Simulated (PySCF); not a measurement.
From a computed spectrum to the compound

A species of 5 atoms with charge 2 has these harmonic modes (BP86, small Gaussian bases with core potentials, PySCF 2.14.0):

```json
{"cm⁻¹": "165", "km/mol": "7.4", "symmetry": "b1"}
{"cm⁻¹": "193", "km/mol": "9.0", "symmetry": "a1"}
{"cm⁻¹": "256", "km/mol": "1.6", "symmetry": "b2"}
{"cm⁻¹": "426", "km/mol": "10.3", "symmetry": "a1"}
{"cm⁻¹": "693", "km/mol": "4.7", "symmetry": "a1"}
{"cm⁻¹": "790", "km/mol": "38.6", "symmetry": "b1"}
{"cm⁻¹": "875", "km/mol": "102.1", "symmetry": "b2"}
{"cm⁻¹": "1189", "km/mol": "0.5", "symmetry": "b2"}
{"cm⁻¹": "3000", "km/mol": "132.1", "symmetry": "a1"}
```

**Question.** Which species is it, and in which structure?

**Answer.** [Eu(HCS2)]2+ (singlet in the valence; each metal's 4f electrons, 6 of them, lie in its core potential, out of spins and levels):
```xyz
5

Eu    0.0000    0.0000   -0.7268
S     1.5844    0.0000    1.3123
S    -1.5844    0.0000    1.3123
C     0.0000    0.0000    2.0067
H     0.0000    0.0000    3.1238
```
Ideal gas at 298.15 K and 1 bar: S = 338.1 J/(mol K), Cp = 71.6 J/(mol K), H − H(0 K) = 15.8 kJ/mol (rigid rotor, harmonic modes, spin degeneracy alone, that of the 4f electrons in the core included). An lcecp potential fixes the number of 4f electrons, so in runs with it no electron can move into or out of that shell.
 This is one of several that fit.

The PySCF run behind this (5 atoms in its input) needed 99 s of wall time on 2 threads of Intel Xeon Platinum 8259CL (Skylake/Cascade Lake). The host was shared with other jobs.
